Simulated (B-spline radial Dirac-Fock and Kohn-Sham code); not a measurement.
**Subshell cross sections of At³⁺, photon energy 64.9 eV**

System: astatine as At³⁺ in the configuration [Xe] 4f14 5d10 6s2 6p2.

Model: independent-particle photoionisation in a Dirac-Hartree-Slater potential with a Latter tail, all multipoles, thresholds from Dirac-Fock ΔSCF. Program: a radial B-spline solver. The asymmetry parameter β is from the dipole term alone. Kinetic energies are from the vacuum level. Open shells are spread statistically over j, without multiplet splitting.

```
subshell  electrons  binding (eV)  kinetic (eV)  σ (kb)      β
      6s          2         51.31         13.59    65.6  -0.30
   6p1/2       0.67         39.49         25.41     161   1.66
   6p3/2       1.33         35.26         29.64     162   0.95
```

Branching ratios of the spin-orbit partners (statistical value in brackets): 6p 1.01 (2.00).

At such low photon energies correlation between channels can change these cross sections by tens of per cent.

Values without a named source are computed, but for edge energies of neutral atoms, which are taken from tables.
